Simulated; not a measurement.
Input:

Input:
```yaml
crystal:
  periodic: [false, false, false]
  atoms:
    - {symbol: Pr, position_ang: [0.00000000, 0.00000000, 0.00000000]}
basis:
  gaussian:
    orbitals: def2-TZVP
hamiltonian:
  xc: {name: PBE}
total_charge: 1
magnetization: {spin_polarized: true, initial_magnetization: 4}
scf: {lower_state_search: full}
```

**Question.** What final total energy does it print?

**Answer.** -516.67004 Eh (PBE/def2-TZVP). The basis has 93 functions.
